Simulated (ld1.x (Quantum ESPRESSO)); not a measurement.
Ac: PAW pseudisation with PBE, scalar-relativistic reference atom.

actinium, PAW, made with ld1.x (Quantum ESPRESSO) 7.5 (PBE, scalar-relativistic). Core [Xe] 4f14, reference 5d10 6s2 6p6 6d1 7s2 7p0. Waves: 6s (bound): rcut 2.60, rcutus 2.90 bohr; 7s (bound): rcut 2.60, rcutus 2.90 bohr; 6p (bound): rcut 3.20, rcutus 3.50 bohr; 7p (bound, empty): rcut 3.20, rcutus 3.50 bohr; 5d (bound): rcut 1.30, rcutus 1.65 bohr; 6d (bound): rcut 1.30, rcutus 1.65 bohr; 5f channel at 0.05 Ry: rcut 2.45, rcutus 3.25 bohr; 5f channel at 0.9 Ry: rcut 2.45, rcutus 3.25 bohr. Local part: all-electron potential smoothed inside 2.05 bohr (lloc = -1). Core correction: Bessel-smoothed model core, default radius (core density twice the valence density). Augmentation charge: PSQ, inside the norm-conserving radii.

Is the overlap operator S = 1 + Σ q|β⟩⟨β| positive definite (Bessel basis up to 400 Ry)?

No: its lowest eigenvalue is -0.299, in the p channel, so the generalised eigenproblem breaks down once the basis is large enough.

Test run stopped at test 1 of 7 (negative rho).

The ghost test of this file was not conclusive. Its overlap operator is not positive definite in a basis up to 400 Ry (lowest eigenvalue p -0.30), so the file is unfit for use: the generalised eigenproblem breaks down once the basis is large enough, and its test numbers describe a broken file.

Time and hardware: the run behind this needed 1.3 s on one thread (processor not recorded).
